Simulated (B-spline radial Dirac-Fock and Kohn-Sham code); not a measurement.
## Total conversion coefficients of Ra against transition energy

Calculated with a radial atomic solver, using a Dirac-Hartree-Slater potential of the neutral atom with a Latter tail (no hole, which puts coefficients of high multipoles low close above an edge), finite nucleus with surface currents. Subshells within 1 keV of threshold and pair formation are left out.

| energy (keV) | E1 | E4 | E5 | M2 | M4 | M5 |
| --- | --- | --- | --- | --- | --- | --- |
| 21.6 | 6.54 | 1.28e+08 | 1.17e+10 | 54100 | 1.13e+09 | 7.07e+10 |
| 22.6 | 5.81 | 9.24e+07 | 7.82e+09 | 43600 | 7.97e+08 | 4.73e+10 |
| 26.7 | 3.76 | 2.81e+07 | 1.79e+09 | 19800 | 2.19e+08 | 1.09e+10 |
| 27.7 | 3.42 | 2.17e+07 | 1.30e+09 | 16600 | 1.65e+08 | 7.94e+09 |
| 36.3 | 1.67 | 3.34e+06 | 1.33e+08 | 4680 | 2.11e+07 | 7.81e+08 |
| 50 | 0.713 | 384000 | 1.01e+07 | 1080 | 1.95e+06 | 5.38e+07 |
| 68.3 | 0.310 | 48800 | 920000 | 266 | 206000 | 4.26e+06 |
| 88.1 | 0.157 | 9300 | 138000 | 87.8 | 34900 | 570000 |
| 100 | 0.112 | 4110 | 54800 | 51.2 | 14700 | 214000 |
| 101 | 0.109 | 3860 | 51000 | 49.0 | 13700 | 198000 |
| 154 | 0.170 | 271 | 2530 | 25.0 | 950 | 8640 |
| 157 | 0.162 | 241 | 2220 | 23.3 | 848 | 7530 |
| 200 | 0.0905 | 55.9 | 424 | 9.90 | 217 | 1430 |
| 250 | 0.0536 | 15.4 | 97.7 | 4.60 | 67.9 | 345 |
| 285 | 0.0397 | 7.50 | 42.6 | 2.97 | 35.7 | 157 |
| 397 | 0.0191 | 1.40 | 6.00 | 1.01 | 7.85 | 25.1 |
| 403 | 0.0185 | 1.31 | 5.53 | 0.967 | 7.35 | 23.3 |
| 437 | 0.0156 | 0.904 | 3.56 | 0.751 | 5.20 | 15.4 |
| 479 | 0.0129 | 0.607 | 2.21 | 0.566 | 3.54 | 9.78 |
| 500 | 0.0119 | 0.507 | 1.78 | 0.496 | 2.97 | 7.95 |
| 581 | 0.00879 | 0.280 | 0.867 | 0.317 | 1.63 | 3.95 |
| 737 | 0.00558 | 0.121 | 0.313 | 0.159 | 0.666 | 1.40 |
| 775 | 0.00509 | 0.103 | 0.257 | 0.138 | 0.556 | 1.14 |
| 922 | 0.00371 | 0.0609 | 0.136 | 0.0848 | 0.303 | 0.571 |
| 1000 | 0.00321 | 0.0484 | 0.103 | 0.0679 | 0.230 | 0.420 |
| 1370 | 0.00186 | 0.0213 | 0.0392 | 0.0294 | 0.0843 | 0.137 |
| 1910 | 0.00107 | 0.00975 | 0.0161 | 0.0126 | 0.0319 | 0.0476 |
| 2000 | 0.000990 | 0.00880 | 0.0144 | 0.0112 | 0.0281 | 0.0414 |

Q: How fast do they fall between 1370 and 2000 keV?

A: As powers of the energy: E1 E^-1.67, E4 E^-2.33, E5 E^-2.65, M2 E^-2.55, M4 E^-2.91, M5 E^-3.17. Within one type (E or M) the higher multipoles fall faster.
